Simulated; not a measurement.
Q: Fr4+, configuration [Hg] 6p3 (the NIST ground configuration). Calculated with a radial shooting solver on a logarithmic mesh with Libxc functionals: scalar-relativistic Kohn-Sham, PBE, spin-polarised, spherical densities, finite nucleus; open shells are filled with parallel spins first (spin-orbit coupling, left out, can overturn this in heavy ions); Fermi nuclear charge, rms radius 5.6951 fm. Some entries of the table are withheld. Estimate them.

orbital  occ.  eigenvalue (hartree)  <r> (bohr)  r(max) (bohr)
1s up       1             -3724.547     0.01480       0.008955
1s down     1             -3724.543     0.01480       0.008955
2s up       1             -682.6716     0.06222        0.05254
2s down     1             -682.6700     0.06222        0.05254
2p up       3             -577.5924     0.05719        0.04426
2p down     3             -577.5897     0.05719        0.04426
3s up       1             -169.5355      0.1605         0.1483
3s down     1             -169.5333      0.1605         0.1483
3p up       3             -139.9032      0.1635         0.1497
3p down     3             -139.9007      0.1635         0.1497
3d up       5             -111.8949      0.1484         0.1221
3d down     5             -111.8926      0.1484         0.1221
4s up       1             -42.15161      0.3502         0.3316
4s down     1             -42.14794      0.3502         0.3317
4p up       3             -32.44718      0.3751         0.3519
4p down     3             -32.44329      0.3750         0.3519
4d up       5             -21.91071      0.3913         0.3561
4d down     5             -21.90637      0.3913         0.3561
4f up       7             -10.47372      0.3971         0.3142
4f down     7             -10.46898      0.3970         0.3142
5s up       1              -9.63207      0.7496         0.7038
5s down     1              -9.62170      0.7496         0.7040
5p up       3              -6.76301         (1)         0.7822
5p down     3              -6.75243         (2)         0.7824
5d up       5              -3.59816       1.029         0.9059
5d down     5              -3.57748       1.022         0.9051
6s up       1              -2.46081       1.686            (3)
6s down     1              -2.37014       1.673            (4)
6p up       3              -1.78243       2.004          1.838
6p down     0              -1.68058       2.011          1.828

A: 
(1) 5p up <r> (bohr): 0.8467
(2) 5p down <r> (bohr): 0.8458
(3) 6s up r(max) (bohr): 1.556
(4) 6s down r(max) (bohr): 1.539

Cost: the run behind this took 0.28 s of wall time on one thread (processor not recorded).
